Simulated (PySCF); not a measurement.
Two-component Hartree-Fock for Pa⁵⁹⁺ (protactinium, charge +59)

Start: [Ar] 3d10 4s2 4p2; 4p1/2 filled at m_j = -1/2, +1/2. Calculated with PySCF 2.14 in an uncontracted even-tempered set (16 s from 10 bohr⁻², ratio 2.8; 14 p from 13 bohr⁻², ratio 2.8; 8 d from 24 bohr⁻², ratio 2.8; 4 f from 55 bohr⁻², ratio 3): generalised Hartree-Fock with the X2C-1e Hamiltonian and a Gaussian nucleus; one run each with spin-orbit coupling (SO) switched off, then screened by Boettger's factors.

```json
{"spinor shell": "1s1/2", "electrons": "2", "ε, spin-free (eV)": "-116844.0", "ε, screened SO (eV)": "-116758.8", "weight of nominal j (screened SO)": "1.000", "rms radius, screened SO (bohr)": "0.0155"}
{"spinor shell": "2s1/2", "electrons": "2", "ε, spin-free (eV)": "-24757.6", "ε, screened SO (eV)": "-24726.1", "weight of nominal j (screened SO)": "1.000", "rms radius, screened SO (bohr)": "0.0628"}
{"spinor shell": "2p1/2", "electrons": "2", "ε, spin-free (eV)": "-21278.5", "ε, screened SO (eV)": "-23952.9", "weight of nominal j (screened SO)": "1.000", "rms radius, screened SO (bohr)": "0.0526"}
{"spinor shell": "3s1/2", "electrons": "2", "ε, spin-free (eV)": "-8730.7", "ε, screened SO (eV)": "-8716.4", "weight of nominal j (screened SO)": "1.000", "rms radius, screened SO (bohr)": "0.159"}
{"spinor shell": "3p1/2", "electrons": "2", "ε, spin-free (eV)": "-7737.3", "ε, screened SO (eV)": "-8380.6", "weight of nominal j (screened SO)": "1.000", "rms radius, screened SO (bohr)": "0.150"}
{"spinor shell": "3p3/2", "electrons": "4", "ε, spin-free (eV)": "-7737.3", "ε, screened SO (eV)": "-7490.2", "weight of nominal j (screened SO)": "1.000", "rms radius, screened SO (bohr)": "0.168"}
{"spinor shell": "3d3/2", "electrons": "4", "ε, spin-free (eV)": "-6877.0", "ε, screened SO (eV)": "-6978.0", "weight of nominal j (screened SO)": "1.000", "rms radius, screened SO (bohr)": "0.144"}
{"spinor shell": "3d5/2", "electrons": "6", "ε, spin-free (eV)": "-6877.0", "ε, screened SO (eV)": "-6794.4", "weight of nominal j (screened SO)": "1.000", "rms radius, screened SO (bohr)": "0.149"}
{"spinor shell": "4s1/2", "electrons": "2", "ε, spin-free (eV)": "-4197.4", "ε, screened SO (eV)": "-4192.5", "weight of nominal j (screened SO)": "1.000", "rms radius, screened SO (bohr)": "0.329"}
{"spinor shell": "4p1/2", "electrons": "2", "ε, spin-free (eV)": "-3862.2", "ε, screened SO (eV)": "-4065.2", "weight of nominal j (screened SO)": "1.000", "rms radius, screened SO (bohr)": "0.318"}
```

(1) Where does 2p3/2 lie, and what is the 2p spin-orbit splitting (screened SO)?

```
   quantity     spin-free   screened SO
E (hartree)  -24298.10569  -24387.92316
        M_J             0             0
       ⟨J²⟩         2.000         0.000
       ⟨L²⟩         2.000         1.436
       ⟨S²⟩         2.000         1.436
```

Breit and QED terms are absent; they matter most for the inner s and p1/2 levels.

Densities and radii are taken from the X2C orbitals without a picture-change correction, which distorts them close to the nucleus.

Without spin-orbit coupling the j labels of p, d and f shells carry no meaning; the spin-free column gives the mean over the occupied spinors of each nl shell.

Answers

(1) At -20306.4 eV, 3646.5 eV above 2p1/2.

Of two timed runs behind this, the shorter needed 7.8 s of wall time and the longer 16 s, on one thread of Arm Neoverse V1. The hosts were shared with other jobs. Work shared with other runs, such as the integrals, isn't counted.
